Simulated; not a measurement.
Bh II, configuration [Rn] 5f14 6d4 7s2. All-electron calculation, scalar-relativistic Kohn-Sham, PBEsol, spin-polarised, spherical densities, point nucleus; open shells are filled with parallel spins first (spin-orbit coupling, left out, can overturn this in heavy ions). Program: a radial shooting solver on a logarithmic mesh with Libxc functionals.

Local quantities along the radius. ELF = 1/(1 + alpha^2) is the electron localisation function; alpha = (tau - tau_W)/tau_unif compares the Pauli kinetic energy density with that of the uniform gas (summed over spins); s = |grad rho|/(2 (3 pi^2)^(1/3) rho^(4/3)) is the reduced gradient. tau is taken from the large components.

| r (bohr) | ELF | alpha | s |
|---|---|---|---|
| 0.0007645 | 1.000 | 0.01474 | 1.110 |
| 0.001053 | 1.000 | 0.01868 | 0.9550 |
| 0.00145 | 0.999 | 0.02472 | 0.8442 |
| 0.002013 | 0.999 | 0.03501 | 0.7694 |
| 0.002772 | 0.997 | 0.05316 | 0.7301 |
| 0.003817 | 0.992 | 0.08922 | 0.7222 |
| 0.005299 | 0.971 | 0.1724 | 0.7438 |
| 0.007297 | 0.878 | 0.3722 | 0.7791 |
| 0.01005 | 0.591 | 0.8327 | 0.7652 |
| 0.01395 | 0.341 | 1.391 | 0.5708 |
| 0.01921 | 0.440 | 1.128 | 0.3234 |
| 0.02646 | 0.699 | 0.6557 | 0.3019 |
| 0.03673 | 0.725 | 0.6153 | 0.4244 |
| 0.05058 | 0.437 | 1.136 | 0.4588 |
| 0.06965 | 0.415 | 1.187 | 0.2213 |
| 0.09669 | 0.692 | 0.6678 | 0.2724 |
| 0.1332 | 0.482 | 1.037 | 0.4261 |
| 0.1834 | 0.417 | 1.183 | 0.1759 |
| 0.2545 | 0.707 | 0.6438 | 0.3113 |
| 0.3505 | 0.383 | 1.270 | 0.5242 |
| 0.4866 | 0.501 | 0.9989 | 0.2107 |
| 0.6701 | 0.611 | 0.7983 | 0.3809 |
| 0.9229 | 0.465 | 1.073 | 0.4938 |
| 1.281 | 0.504 | 0.9919 | 0.6020 |
| 1.764 | 0.432 | 1.147 | 0.7731 |
| 2.43 | 0.429 | 1.153 | 0.9253 |
| 3.373 | 0.422 | 1.169 | 1.627 |
| 4.645 | 0.146 | 2.420 | 3.878 |
| 6.396 | 0.007 | 11.53 | 12.88 |
| 8.879 | 0.000 | 163.4 | 71.33 |

On this mesh the ELF has minima near r = 0.014, 0.059, 0.16, 0.41, 2.1 bohr, which separate the shells, and maxima near 0.031 (0.75), 0.097 (0.69), 0.25 (0.71), 0.57 (0.64), 1.3 (0.50), 2.9 (0.46).

Run time: the calculation behind this took 0.57 s of wall time on one thread (processor not recorded).
